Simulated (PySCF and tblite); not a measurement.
The numbers below are computed, except where a source is named.
System: C6H6Cl2, numbered as in [Cl:1][CH:2]([Cl:3])[CH:4]1[CH:5]=[CH:6][CH:7]=[CH:8]1.

For the rotation about the C2–C4 bond (torsion Cl1–C2–C4–C5 from 62° to 179°, rising): electronic barrier 7.16 kcal/mol, zero-point change -0.06 kcal/mol, thermal and entropy terms at 200 K a further 0.34 kcal/mol (symmetry numbers apart). The minimum is Cs, the saddle C1. Level: PBE0/pcSseg-1 + D3(BJ) on GFN2-xTB stationary points, with GFN2-xTB thermal terms. Rate constants are transition-state-theory values, counting equivalent paths, without tunnelling. Programs: tblite and PySCF.

(1) How many equivalent paths lead out of the minimum?

(2) Work out the rate at 200 K.

Results:

(1) 2: the symmetry number of the minimum is 1, that of the saddle displaced along its mode 1, and the displaced saddle is chiral while the minimum is not, which doubles the count.

(2) ΔG‡ = 7.44 kcal/mol; k_B T/h = 4.2×10¹² s⁻¹; exp(−ΔG‡/RT) = 7.4×10⁻⁹; times 2 gives k = 6.2×10⁴ s⁻¹. Wigner's tunnelling factor for the 57i cm⁻¹ mode would be 1.01.

Cost: the run behind this (14 atoms in its input) took 85 s on one thread of Arm Neoverse V2, with a peak memory of 0.84 GiB. The host was shared with other jobs, which can slow a run.
